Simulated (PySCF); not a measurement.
Exercise with solution: refractive index and permittivity of the vapour

Al2(mu-H)2(F)4 (Al₂F₄H₂), SMILES [F][AlH][F].[F][AlH][F] (of the two monomers; the molecule is their bridged dimer), neutral, multiplicity 1.

Geometry: PBE0-D3(BJ)/def2-SVP. The isomer is the one that the SMILES or the coordinates give; other isomers of the formula were not compared.

PBE/def2-TZVP in PySCF gives a mean static polarisability of 45.2 bohr³ and a dipole moment of 0.00 D. Take an ideal gas at 298.15 K and 0.01 bar, whether or not the substance is that volatile.

Question: Work out n − 1 in the optical limit and the static ε − 1.

Answer: 
Polarisability volume α' = 45.2 × 0.148185 = 6.70 Å³. Number density N = p/kT = 2.43e-7 Å⁻³.
Dilute limit of Lorentz–Lorenz: n − 1 = 2π N α' = 1.0e-5.
Orientation term of Debye: μ²/(3kT) = 8.098 Å³ × μ²(D²) = 0.00 Å³.
ε − 1 = 4π N (α' + μ²/3kT) = 2.0e-5. With no permanent dipole, ε equals n² in this model. Vibrational polarisation and dispersion are left out.
